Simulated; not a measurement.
Reactions of C₃H₇NSi (`NC#CC[SiH3]`).

Computed with an electronic-structure code on PBE0-D4/def2-TZVP structures; ΔE is electronic, products minus reactants. CBS: MP2 limit from def2 TZ/QZ plus the TZ coupled-cluster correction, frozen cores. This one scheme is used for every species, atoms too. For atomizations the MP2-based limit and the directly extrapolated one differ by several kJ/mol either way, and by 10 to 25 for some Ge, Se and Sn compounds, so smaller differences from it don't rank the levels. Functionals use def2-TZVPP. Open shells (•) are unrestricted, without spin–orbit coupling. Spin–orbit coupling would lower the free atoms: a little for C, Si. Elements past krypton have def2 core potentials. For In outer-core shells are correlated without core-valence functions, so the limit isn't a true one: a few kJ/mol of doubt a bond, and 10 to 20 or more in all where bonds break to atoms. One conformer a species, not always the lowest.

```tsv
reaction	CCSD(T)/CBS(def2) (eV)
`NC#CC[SiH3]` + disilane → `NC#C[SiH2][SiH3]` + `C[SiH3]`	?
`NC#CC[SiH3]` + H₂ → `C#CC[SiH3]` + NH₃	-0.92
`NC#CC[SiH3]` → `[CH2]` (triplet) + `NC#C[SiH3]`	4.17
`NC#CC[SiH3]` → 3 C• + 7 H• + N• + Si•	?
`NC#CC[SiH3]` + H₂O → `OC#CC[SiH3]` + NH₃	0.44
`NC#CC[SiH3]` → `CC[SiH2]C#N`	-2.13
`NC#CC[SiH3]` + `[InH3]` → `NC#C[CH2][InH2]` + SiH₄	-0.08
`NC#CC[SiH3]` → `CC([SiH3])=C=N`	-0.68
`NC#CC[SiH3]` → `C[SiH](C)C#N`	?
`NC#CC[SiH3]` → `C#C[SiH2]CN`	-0.38
```

Question: Fill in the missing values. (An estimate is asked.)

Answer: the program gave: `NC#CC[SiH3]` + disilane → `NC#C[SiH2][SiH3]` + `C[SiH3]`: -0.77 eV; `NC#CC[SiH3]` → 3 C• + 7 H• + N• + Si•: +46.84 eV; `NC#CC[SiH3]` → `C[SiH](C)C#N`: -2.74 eV.

Largest T1 diagnostic: 0.014, for `[InH3]`.

Wall-clock times of runs on species here (2 to 12 atoms): PBE0-D4/def2-TZVPP single point (18 runs), 0.05 to 3.7 s each; PBE0-D4/def2-TZVP relaxation (18 runs), 0.15 s to 2.6 min each; CCSD(T)/def2-TZVPP single point (18 runs), 0.1 s to 4.8 min each; PBE0-D4/def2-TZVP vibrational analysis (17 runs), 0.15 s to 3.5 min each. They ran on 2 to 4 threads of various AMD EPYC, Arm Neoverse and Intel Xeon processors (where recorded). Some hosts were shared, and the program was a development build.
